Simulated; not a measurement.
**A barrier at the coupled-cluster level**

Start structure (C$_{2}$H$_{8}$BN, singlet), relaxed at PBE0-D4/def2-TZVP:

```xyz
12
angstrom
B -0.4636 0.5869 0.6610
C 0.6921 -0.2403 -0.0107
C 0.2079 -1.5393 -0.6554
N -0.6528 1.9406 0.4034
H -0.0699 2.4663 -0.2270
H -1.2260 0.0619 1.4300
H 1.4160 -0.4898 0.7777
H 1.2457 0.3593 -0.7439
H 1.0350 -2.1258 -1.0635
H -0.3173 -2.1657 0.0702
H -0.4888 -1.3418 -1.4748
H -1.3785 2.4876 0.8331
```

The step: C₂H₈BN ([CH3][CH2][BH][NH2]) → BNH₂ ([BH][NH]) + C₂H₆ (CC); bonds formed: C2–H5; bonds broken: B1–C2, N4–H5. Basis: def2-TZVPP and def2-QZVPP; cores frozen in the correlated methods. Extrapolation: Hartree–Fock as exp(−7.88 √X), correlation as X^−2.97. Energies below are by CCSD(T) at an estimated basis limit (MP2 extrapolated from triple and quadruple zeta, plus CCSD(T) − MP2 in triple zeta).

(1) What are the electronic barrier and the energy of the step, from the start structure to the end structure? (Judge from chemistry; the value comes from the calculation.)

The T1 diagnostic stays at or below 0.013.

Answers

(1) Computed: Barrier 3.472 eV; step energy 1.332 eV (uphill); reverse barrier, their difference, 2.140 eV. Barrier and step energy count from the start structure, the reverse barrier from the end structure.

The saddle point: One imaginary mode of 1377i cm⁻¹.
| pair | start (Å) | saddle (Å) | end (Å) |
| --- | --- | --- | --- |
| C2–H5 | 2.82 | 1.31 | 1.09 |
| B1–C2 | 1.57 | 1.80 | 3.65 |
| N4–H5 | 1.01 | 1.40 | 3.55 |

Zero-point energy (harmonic, PBE0-D4): ZPE is 2.878 eV at the start and 2.665 eV at the saddle, so the barrier goes from 3.472 to 3.260 eV.

Labels in which every atom is bracketed show which atoms are joined, not bond orders.

For scale, one of the runs: CCSD(T)/def2-TZVPP, 236 basis functions, launched by `dft run in.yaml --threads 4 --pin off --events-out ev --progress --plain --max-ram 9574MiB`. The run took 110 s on 4 CPU threads of an Intel Xeon (shared host), with 4.5 GiB of host memory at its peak.
